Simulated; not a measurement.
A set of 12 reactions (atomization), with CCSD(T)/CBS values in kJ/mol:

```json
{"reaction": "`[CH3][Al]([NH2])[AlH2]` → 2 Al• + C• + 7 H• + N•", "ΔE": "3469.9"}
{"reaction": "`B[C@@H]1O[C@@]1(F)[SeH]` → B• + 2 C• + F• + 4 H• + O• + Se•", "ΔE": "3658.5"}
{"reaction": "`FCC1(F)CC1` → 4 C• + 2 F• + 6 H•", "ΔE": "4866.6"}
{"reaction": "`C[O][GaH][OH]` → C• + Ga• + 5 H• + 2 O•", "ΔE": "3142.7"}
{"reaction": "`C[C]1([SiH3])[AlH][S]1` → Al• + 2 C• + 7 H• + S• + Si•", "ΔE": "4029.3"}
{"reaction": "`OC(O)[SiH3]` → C• + 6 H• + 2 O• + Si•", "ΔE": "3455.3"}
{"reaction": "`BrC1=C[B]1[SnH3]` → B• + Br• + 2 C• + 4 H• + Sn•", "ΔE": "2998.8"}
{"reaction": "`[NH2][Cd][Br]` → Br• + Cd (atom) + 2 H• + N•", "ΔE": "1212.6"}
{"reaction": "`FC1CCCO1` → 4 C• + F• + 7 H• + O•", "ΔE": "5361.8"}
{"reaction": "`NC1(F)O[SiH2]1` → C• + F• + 4 H• + N• + O• + Si•", "ΔE": "3245.8"}
{"reaction": "`[CH2]1[NH][AlH]1` → Al• + C• + 4 H• + N•", "ΔE": "2255.0"}
{"reaction": "`F/C=C\\C=C(F)F` → 4 C• + 3 F• + 3 H•", "ΔE": "4345.0"}
```

Program: an electronic-structure code. Geometries: PBE0-D4/def2-TZVP. ΔE: electronic, gas phase. CCSD(T)/CBS is the MP2 limit (def2-TZVPP, def2-QZVPP) plus CCSD(T) − MP2 in def2-TZVPP, frozen cores. This one scheme is used for every species, atoms too. DFT in def2-TZVPP. B3LYP here is the variant with VWN-RPA as its local correlation; programs differ in this. Open shells (•) are unrestricted, without spin–orbit coupling. Spin–orbit coupling would lower the free atoms: a little for Al, B, C, F, O, S, Si; clearly for Br, Ga, Se; strongly for Sn. Elements past krypton have def2 core potentials. For Br, Cd, Ga, Se, Sn outer-core shells are correlated without core-valence functions, so the limit isn't a true one: a few kJ/mol of doubt a bond, and 10 to 20 or more in all where bonds break to atoms. Scalar relativity is left out up to krypton. One conformer a species, not always the lowest.

Problem. Give the mean, mean absolute and largest difference (level minus CCSD(T)/CBS, kJ/mol) for: PBE-D4, r2SCAN-D4, PBE0-D4, B3LYP-D4, ωB97M-V, PBE, r2SCAN, MP2/def2-TZVPP, CCSD/def2-TZVPP, CCSD(T)/def2-TZVPP, MP2/def2-QZVPP, HF/CBS(def2), MP2/CBS(def2), CCSD/CBS(def2). (An estimate is asked.)

Solution. Computed: 
| level | mean | mean absolute | largest |
| --- | --- | --- | --- |
| PBE-D4 | 91.8 | 91.8 | 232.8 |
| r2SCAN-D4 | 16.1 | 22.2 | 58.8 |
| PBE0-D4 | 11.7 | 34.2 | 76.7 |
| B3LYP-D4 | -9.6 | 13.5 | -41.6 |
| ωB97M-V | 10.5 | 15.3 | 30.1 |
| PBE | 73.2 | 75.4 | 215.0 |
| r2SCAN | 11.5 | 20.2 | 54.3 |
| MP2/def2-TZVPP | -23.3 | 33.7 | -87.7 |
| CCSD/def2-TZVPP | -157.8 | 157.8 | -208.7 |
| CCSD(T)/def2-TZVPP | -96.8 | 96.8 | -126.1 |
| MP2/def2-QZVPP | 34.1 | 39.5 | 112.7 |
| HF/CBS(def2) | -1023.4 | 1023.4 | -1454.9 |
| MP2/CBS(def2) | 73.5 | 73.5 | 159.2 |
| CCSD/CBS(def2) | -61.0 | 61.0 | -94.0 |

The largest T1 diagnostic in the set is 0.018, for Al• (customary mark 0.045).

CCSD(T)/CBS is a level of theory with its own doubt, and the functionals carry their triple-zeta basis error, so these figures describe this set and don't rank the functionals.

Wall-clock times of runs on species here (5 to 13 atoms): PBE-D4/def2-TZVPP single point (12 runs), 1.4 to 4.7 s each on 2 to 4 threads; B3LYP-D4/def2-TZVPP single point (12 runs), 1.9 to 10 s each on 2 to 4 threads; B97M-V/def2-TZVPP single point (8 runs), 4.7 to 14 s each on 2 to 4 threads; MP2/def2-QZVPP single point (11 runs), 7 to 41 s each on 2 to 4 threads; PBE0-D4/def2-TZVP relaxation (12 runs), 12 to 68 s each on 2 to 4 threads, plus one NVIDIA H100 GPU for one of the runs; CCSD(T)/def2-TZVPP single point (12 runs), 7.5 s to 7.3 min each on 2 to 4 threads, plus one NVIDIA H100 GPU for one of the runs. They ran on various AMD EPYC, Arm Neoverse and Intel Xeon processors. The hosts and some GPUs were shared with other jobs. The program was a development build.
